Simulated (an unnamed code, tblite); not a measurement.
Cost and result up the ladder for LaMe3 (C₃H₉La) (13 atoms). The state is a singlet with charge 0. Geometry: PBE0-D4/def2-SVP.

```xyz
13

La   -0.2658    0.5676    0.8150
C     1.9578    1.1816   -0.1263
H     2.6818    0.3490   -0.0299
H     2.4186    2.0637    0.3625
H     1.8833    1.4196   -1.2055
C    -1.8670    0.7618   -1.0834
H    -2.7732    1.3545   -0.8446
H    -2.2178   -0.2373   -1.4088
H    -1.3959    1.2396   -1.9648
C    -0.1250   -1.8684    1.3156
H    -0.8955   -2.4395    0.7615
H    -0.2599   -2.1096    2.3898
H     0.8585   -2.2824    1.0188
```

The unnamed code on 4 threads of Arm Neoverse V2 on a shared host; xTB runs through tblite. Times are rough, summed over both states, and most runs start from the orbitals of an earlier one. PBE0-D4/def2-TZVP serves as the yardstick here, not as an exact answer. The other state is a doublet.

In the def2 sets La takes a core potential; there is no spin–orbit coupling. The xTB rows come from tblite. HOMO above LUMO, or a gap near zero within one spin, warns that the state may not be the lowest or that an electron is smeared out.

Raw xTB energies of ions are shifted by several eV.

| level | functions | vertical IE (eV) | difference from PBE0-D4/def2-TZVP (eV) | remarks |
| --- | --- | --- | --- | --- |
| PBE0-D4/def2-TZVP | 187 | 7.82 | 0.00 | – |
| r2SCAN-D4/def2-TZVP | 187 | 7.53 | -0.28 | – |
| PBE-D4/def2-TZVP (with forces) | 187 | 7.54 | -0.27 | gap within one spin near zero (+1 doublet) |
| GFN2-xTB | 30 | 11.83 | 4.02 | – |
| GFN1-xTB | 39 | 12.31 | 4.49 | – |

**Question.** Estimate how long each takes.

**Answer.** PBE-D4/def2-TZVP (with forces) 5.4 s; PBE0-D4/def2-TZVP 6.8 s; r2SCAN-D4/def2-TZVP 12 s. On shared hardware such times vary by a factor of up to 3.
